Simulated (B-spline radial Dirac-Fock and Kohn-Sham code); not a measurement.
**Elastic scattering of 11.7 keV positrons by neutral roentgenium**

These are calculated numbers from a radial B-spline solver; the model is relativistic (Dirac) partial waves in the static field of the Dirac-Fock atom, without polarisation or absorption potentials.

Input file task.json (cfg lists n, l and occupation; rrms is the nuclear radius in fm):

```json
{"items": [{
  "Z": 111,
  "q": 0,
  "cfg": [[1, 0, 2], [2, 0, 2], [2, 1, 6], [3, 0, 2], [3, 1, 6], [3, 2, 10], [4, 0, 2], [4, 1, 6], [4, 2, 10], [4, 3, 14], [5, 0, 2], [5, 1, 6], [5, 2, 10], [5, 3, 14], [6, 0, 2], [6, 1, 6], [6, 2, 10], [7, 0, 1]],
  "A": 282,
  "rrms": 6.0522,
  "do": "elastic",
  "energies": [[11700.0, 1]],
  "theta": [0, 0.5, 1, 2, 4, 8, 12, 16, 24, 32, 45, 60, 75, 90, 105, 120, 135, 150, 165, 180]
}]}
```

Command: `python xray2_run.py task.json out`

| θ (°) | dσ/dΩ (a₀²/sr) |
| --- | --- |
| 0 | 326 |
| 0.5 | 310 |
| 1 | 269 |
| 2 | 164 |
| 4 | 47.0 |
| 8 | 6.79 |
| 12 | 2.06 |
| 16 | 0.892 |
| 24 | 0.271 |
| 32 | 0.111 |
| 45 | 0.0379 |
| 60 | 0.0157 |
| 75 | 0.00816 |
| 90 | 0.00492 |
| 105 | 0.00331 |
| 120 | 0.00244 |
| 135 | 0.00194 |
| 150 | 0.00165 |
| 165 | 0.00151 |
| 180 | 0.00146 |

The total elastic cross section is 3.45 a₀², the first transport cross section 0.0969 a₀² and the second, weighted with (3/2) sin²θ, 0.205 a₀². The mean deflection is ⟨1 − cos θ⟩ = 0.0281, and 0.49 % of the collisions scatter beyond 90°.

Phase shifts modulo π (rad) for κ = −1 to −5: 0.811, -1.178, -0.350, 0.257, 0.716.
